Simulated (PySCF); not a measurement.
Isomers of C3H9NO2Si3, one GFN2-xTB conformer each. Single-point energies are computed at PBE0/pcSseg-1 (PySCF, gas phase, no added dispersion term), electronic only.

Question: Rank them by PBE0/pcSseg-1 energy, lowest first (kJ/mol).
A. `[NH2:1][C:2](=[O:3])[C@H:4]1[SiH2:5][SiH2:6][SiH2:7][C:8]1=[O:9]` with H–N1–C2–O3 -2° and -178°, N1–C2–C4–Si5 107°, C2–C4–Si5–Si6 68°, C4–Si5–Si6–Si7 17°, Si5–Si6–Si7–C8 7°, Si6–Si7–C8–O9 130°
B. `[O:1]=[C:2]([OH:3])[C:4]#[C:5][SiH2:6][N:7]([SiH3:8])[SiH3:9]` with O1–C2–O3–H 0°, C5–Si6–N7–Si8 -45°
C. `[N:1]#[C:2][C:3]([SiH3:4])([SiH3:5])[SiH2:6][O:7][CH:8]=[O:9]` with C2–C3–Si6–O7 -52°, C3–Si6–O7–C8 -63°, Si6–O7–C8–O9 2°

Answer: C (0.0), A (15.6), B (51.1).

As drawn, the lowest has a C≡N group and an Si–O bond, which the highest lacks; the highest has a C≡C bond and an O–H bond, which the lowest lacks. GFN2-xTB itself gives, in the same order: 0.0, 115.4, 10.9. Both levels put the same isomer lowest; measured from each level's own lowest isomer, the values differ by up to 99.8 kJ/mol (NC(=O)[C@H]1[SiH2][SiH2][SiH2]C1=O: 115.4 against 15.6).

Q: Which frontier levels, dipoles and rotational constants go with these structures?

A: 
```
                            SMILES  HOMO (eV, PBE0/pcSseg-1)  LUMO (eV)  dipole (D)       A, B, C (MHz)
    N#CC([SiH3])([SiH3])[SiH2]OC=O                     -8.65      -0.70        3.44  1372, 760.1, 706.9
NC(=O)[C@H]1[SiH2][SiH2][SiH2]C1=O                     -6.73      -1.38        4.65  1183, 982.8, 860.2
    O=C(O)C#C[SiH2]N([SiH3])[SiH3]                     -7.82      -1.88        1.73  2091, 376.3, 349.0
```

Timing: 3 timed runs behind this (PBE0/pcSseg-1 NMR shielding; inputs of 18 atoms) needed 84 s to 2.5 min of wall time each, on one thread of Arm Neoverse N1 or Intel Xeon at 2.5 GHz. The hosts were shared with other jobs, which can slow a run.
